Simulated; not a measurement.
Reactions of `O=CB[SiH3]`.

Computed with an electronic-structure code on PBE0-D4/def2-TZVP structures; ΔE is electronic, products minus reactants. CBS: MP2 limit from def2 TZ/QZ plus the TZ coupled-cluster correction, frozen cores. This one scheme is used for every species. DFT in def2-TZVPP. Elements past krypton have def2 core potentials. For As, Br, Cd outer-core shells are correlated without core-valence functions, which leaves a few kJ/mol of doubt a bond. Scalar relativity is left out up to krypton. Each species was taken in one conformer, which may not be the lowest. Close contacts that the SMILES don't draw, and that count in the energies: B···O 1.95 Å in `O=CB[SiH2]F`.

```csv
reaction,B2PLYP (kcal/mol),HF/CBS(def2) (kcal/mol),CCSD(T)/CBS(def2) (kcal/mol)
`O=CB[SiH3]` + HCl → `[SiH3]BCl` + `C=O`,-22.4,-27.8,-22.4
`O=CB[SiH3]` + `CO[AsH2]` → `CO[AsH][SiH3]` + `BC=O`,-6.2,-6.6,-6.3
`O=CB[SiH3]` + `[OH][Al]([SH])[CH2]F` → `O=CB[SiH2]F` + `[CH3][Al]([OH])[SH]`,-60.4,-59.4,-61.5
`O=CB[SiH3]` + `[OH][Cd][OH]` → `[OH][Cd][O][SiH3]` + `BC=O`,-29.0,-36.3,-27.7
`O=CB[SiH3]` + `[SiH3]Br` → `[SiH3][SiH2]Br` + `BC=O`,-2.7,-2.9,-3.0
`O=CB[SiH3]` + `O[SiH3]` → `[SiH3]BO[SiH3]` + `C=O`,-32.1,-38.7,-31.8
`O=CB[SiH3]` + `C=C(CCl)[SiH2]F` → `C=C([SiH3])CCl` + `O=CB[SiH2]F`,2.3,4.0,2.3
`O=CB[SiH3]` + `CC(C)(O)F` → `OB[SiH3]` + `CC(C)(F)C=O`,-39.5,-43.2,-39.8
`O=CB[SiH3]` + H–F → `FB[SiH3]` + `C=O`,-33.1,-41.2,-30.8
`O=CB[SiH3]` + `OC#CO` → `O=CB(O)[SiH3]` + `C#CO`,-61.8,-64.3,-63.6
```

Largest T1 diagnostic: 0.021, for `BC=O`.

Wall-clock times of runs on species here (2 to 13 atoms): PBE0-D4/def2-TZVPP single point (26 runs), 0.15 to 8 s each on 2 to 4 threads, plus one NVIDIA H100 GPU for one of the runs; PBE0-D4/def2-TZVP vibrational analysis (24 runs), 1.2 s to 13 min each on 2 to 4 threads. They ran on various AMD EPYC, Arm Neoverse and Intel Xeon processors (where recorded). Some hosts and some GPUs were shared, so the times are rough. The program was a development build.
